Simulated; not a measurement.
Values are calculated unless marked as measured or tabulated.
Task: The curium ion Cm6+, 90 electrons, occupied as [Xe] 4f14 5d10 5f5 6s1 6p6 (not the ground configuration). Code: a radial shooting solver on a logarithmic mesh with Libxc functionals. Model: non-relativistic Kohn-Sham, PBE, spin-polarised, spherical densities, point nucleus; open shells are filled with parallel spins first (spin-orbit coupling, left out, can overturn this in heavy ions); relativity is left out, which matters for an element this heavy. Some entries of the table are withheld. Estimate them.

| orbital | occ. | eigenvalue (hartree) | <r^2> (bohr^2) |
|---|---|---|---|
| 1s up | 1 | -4036.047 | 0.0003312 |
| 1s down | 1 | -4036.045 | 0.0003312 |
| 2s up | 1 | -708.5429 | 0.005070 |
| 2s down | 1 | -708.5389 | 0.005070 |
| 2p up | 3 | -686.6172 | 0.003718 |
| 2p down | 3 | -686.6143 | 0.003718 |
| 3s up | 1 | -183.2767 | 0.03035 |
| 3s down | 1 | -183.2387 | 0.03034 |
| 3p up | 3 | -172.4530 | 0.02762 |
| 3p down | 3 | -172.4180 | 0.02762 |
| 3d up | 5 | -152.2298 | 0.02081 |
| 3d down | 5 | -152.2039 | 0.02081 |
| 4s up | 1 | -49.43067 | 0.1343 |
| 4s down | 1 | -49.41489 | 0.1343 |
| 4p up | 3 | -44.35854 | 0.1342 |
| 4p down | 3 | -44.34168 | 0.1341 |
| 4d up | 5 | -34.88240 | 0.1317 |
| 4d down | 5 | -34.86237 | 0.1316 |
| 4f up | 7 | -21.69847 | 0.1207 |
| 4f down | 7 | -21.66789 | 0.1206 |
| 5s up | 1 | -13.11101 | 0.5512 |
| 5s down | 1 | -12.98343 | 0.5488 |
| 5p up | 3 | -11.08492 | 0.5952 |
| 5p down | 3 | -10.95187 | 0.5923 |
| 5d up | 5 | -7.50318 | 0.7183 |
| 5d down | 5 | -7.35939 | 0.7148 |
| 6s up | 1 | -3.94081 | (1) |
| 6s down | 0 | -3.82448 | (2) |
| 6p up | 3 | -3.29036 | (3) |
| 5f up | 5 | (4) | 1.209 |
| 6p down | 3 | -3.19019 | (5) |
| 5f down | 0 | (6) | 1.227 |

Result: 
(1) 6s up <r^2> (bohr^2): 2.381
(2) 6s down <r^2> (bohr^2): 2.438
(3) 6p up <r^2> (bohr^2): 2.789
(4) 5f up eigenvalue (hartree): -3.28259
(5) 6p down <r^2> (bohr^2): 2.872
(6) 5f down eigenvalue (hartree): -3.13117

Timing: the calculation behind this took 0.19 s of wall time on one thread (processor not recorded).
